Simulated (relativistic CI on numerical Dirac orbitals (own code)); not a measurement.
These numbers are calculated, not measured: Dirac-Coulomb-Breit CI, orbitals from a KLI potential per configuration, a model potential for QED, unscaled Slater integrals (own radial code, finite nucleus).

The strongest absorption lines from the ground level of an ion, among the configurations computed and to levels below about 724 eV (vacuum wavelength in Å, gf): 17.127 (0.37), 17.147 (1.6), 17.150 (0.3), 17.191 (0.24), 17.251 (0.22), 17.339 (0.099), 17.348 (0.11), 28.157 (2.7).

Q: Which ion is it?
A. No XLII
B. Sg XLVIII
C. No XLIV
D. Ds LII

A: C. No XLIV has 59 electrons and the ground level 4s²4p⁶4d¹⁰4f¹³ ²F°7/2; the strongest line goes to 4s²4p⁶4d⁹4f¹⁴ ²D5/2. The pattern of lines fixes the number of electrons, and along that sequence the line energies rise steadily with the charge (about as its square where n changes within one kind of shell, about linearly where n is kept but much faster in heavy ions where fine structure, which grows about as Z⁴, sets the gap, and irregularly where shells cross), which fixes Z. Configurations outside the model, such as inner-shell arrays, can give stronger lines. At this charge energies of transitions that change n are usually good to better than 1 %, and those within a shell (Δn = 0) to a few per cent.

LS names give the leading component of a level, which can be under half, so a name can repeat, a term be missing and a line seem to break the LS rules.

Time and hardware: the run behind this needed 2.9 s of wall time on one thread (processor not recorded).
